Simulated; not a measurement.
Dispersion coefficients C6 (hartree bohr^6) between ground-configuration atoms and ions, from the Casimir-Polder integral (3/pi) of alpha_A(iw) alpha_B(iw). Calculated with a radial shooting solver on a logarithmic mesh with Libxc functionals: scalar-relativistic Kohn-Sham, exchange-only LDA, spin-polarised, spherical densities, finite nucleus; open shells are filled with parallel spins first (spin-orbit coupling, left out, can overturn this in heavy ions); Fermi nuclear charge, rms radius of each element as measured or else 0.836 A^(1/3) + 0.57 fm. Response by self-consistent Sternheimer equations with the Hartree and adiabatic exchange-only LDA kernel, the relativistic mass of each level held fixed and spin-orbit coupling left out. For heavy and open-shell atoms this level of theory can miss by tens of per cent.

\begin{tabular}{lrrrrr}
C6 & Sn3+ & C & Ni & Ir+ & Ba3+ \\ \hline
Sn3+ & 36.37 &  &  &  &  \\
C & 45.07 & 61.78 &  &  &  \\
Ni & 105.4 & 150.2 & 384.7 &  &  \\
Ir+ & 85.10 & 111.3 & 266.2 & 205.0 &  \\
Ba3+ & 43.45 & 52.21 & 117.5 & 100.1 & 53.22 \\
\end{tabular}

Static polarisabilities (bohr^3): Sn3+ ([Kr] 4d10 5s1) 8.890, C ([He] 2s2 2p2) 14.87, Ni ([Ar] 3d8 4s2) 47.86, Ir+ ([Xe] 4f14 5d7 6s1) 24.84, Ba3+ ([Kr] 4d10 5s2 5p5) 8.404. The combination rule 2 Ca Cb / ((alpha_b/alpha_a) Ca + (alpha_a/alpha_b) Cb) gives 112.1 for C-Ir+, against 111.3 from the integral.

Cost: 5 timed runs behind this took 0.2 to 1.6 s of wall time each (median 1 s), on one thread (processor not recorded).
